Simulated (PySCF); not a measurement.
NICS in rings of unrelated molecules.

NICS is the negative of the GIAO shielding at a point without a nucleus: at the ring centre (0) and 1 Å above and below it (1); zz is the component along the ring normal. Level: GIAO PBE0/pcSseg-1 (PySCF, non-relativistic, gas phase) on the GFN2-xTB geometries, one conformer each. Atom numbers follow the mapped SMILES.

Question: Order these rings by mean NICS(1)zz, lowest (most negative) first (ppm).
A. ring C3–C4–P5–C7–C8 in `[CH3:1][O:2][C:3]1=[CH:4][P@@H:5](=[O:6])[CH2:7][CH2:8]1`
B. ring C3–C6–O7–Si8–O9 in `[CH3:1][CH2:2][C@:3]1([S:4][SiH3:5])[CH2:6][O:7][SiH2:8][O:9]1`
C. ring P2–C3–C4 in `[CH3:1][PH+:2]1[CH:3]=[CH:4]1` (charge +1)
D. ring C3–C4–Si5–C6 in `[CH:1]#[C:2][CH:3]1[CH2:4][SiH2:5][CH2:6]1`
E. ring C3–N4–N5–C6–C7–N10 in `[CH2:1]=[CH:2][c:3]1[n:4][n:5][cH:6][c:7]([C:8]#[N:9])[n:10]1`
F. ring C3–C4–C5–C10–C11 in `[N:1]#[C:2][C:3]1=[CH:4][C@@H:5]2[CH:6]=[CH:7][C@@:8]3([F:9])[C@@H:10]2[C@@H:11]13`
G. ring C3–C4–N5–N7–N8 in `[O:1]=[CH:2][c:3]1[cH:4][n:5]([SiH3:6])[n:7][n:8]1`

Answer: G (-32.5), E (-22.9), C (-18.3), F (-10.1), B (-4.7), A (-2.0), D (5.8).

```json
{"SMILES": "O=Cc1cn([SiH3])nn1", "ring": "5-membered ring with 3 N; formal bonds all aromatic", "NICS(0)": "-12.0", "NICS(1)": "-13.0", "NICS(1)zz": "-32.5", "HOMA": "0.88", "rms pucker (Å)": "0.00", "ring atoms with four or more neighbours": "0"}
{"SMILES": "C=Cc1nncc(C#N)n1", "ring": "6-membered ring with 3 N; formal bonds all aromatic", "NICS(0)": "-3.0", "NICS(1)": "-10.0", "NICS(1)zz": "-22.9", "HOMA": "0.97", "rms pucker (Å)": "0.00", "ring atoms with four or more neighbours": "0"}
{"SMILES": "C[PH+]1C=C1", "ring": "3-membered ring with P; formal bonds 1 double, 2 single", "NICS(0)": "-24.1", "NICS(1)": "-10.1", "NICS(1)zz": "-18.3", "HOMA": "–", "rms pucker (Å)": "0.00", "ring atoms with four or more neighbours": "1"}
{"SMILES": "N#CC1=C[C@@H]2C=C[C@@]3(F)[C@@H]2[C@@H]13", "ring": "5-membered carbocycle; formal bonds 1 double, 4 single", "NICS(0)": "-9.2", "NICS(1)": "-7.6", "NICS(1)zz": "-10.1", "HOMA": "–", "rms pucker (Å)": "0.08", "ring atoms with four or more neighbours": "3"}
{"SMILES": "CC[C@]1(S[SiH3])CO[SiH2]O1", "ring": "5-membered ring with 2 O and Si; formal bonds all single", "NICS(0)": "-7.4", "NICS(1)": "-2.3", "NICS(1)zz": "-4.7", "HOMA": "–", "rms pucker (Å)": "0.05", "ring atoms with four or more neighbours": "3"}
{"SMILES": "COC1=C[P@@H](=O)CC1", "ring": "5-membered ring with P; formal bonds 1 double, 4 single", "NICS(0)": "-4.9", "NICS(1)": "-4.1", "NICS(1)zz": "-2.0", "HOMA": "–", "rms pucker (Å)": "0.13", "ring atoms with four or more neighbours": "3"}
{"SMILES": "C#CC1C[SiH2]C1", "ring": "4-membered ring with Si; formal bonds all single", "NICS(0)": "1.1", "NICS(1)": "-0.5", "NICS(1)zz": "5.8", "HOMA": "–", "rms pucker (Å)": "0.07", "ring atoms with four or more neighbours": "4"}
```

NICS(0) gives another order. The isotropic NICS(1) gives another order. HOMA uses Krygowski's 1993 parameters; it is left out where a ring has a four-coordinate atom, a triple bond, no multiple bond or a kind of bond without parameters. NICS(1) and NICS(1)zz are means over the two faces.

Run times: 7 timed runs behind this (PBE0/pcSseg-1 NMR shielding; inputs of 10 to 21 atoms) needed 19 s to 2.5 min of wall time each (median 35 s), on one thread of various AMD EPYC, Arm Neoverse and Intel Xeon processors (where recorded). Some hosts were shared, so the times are rough.
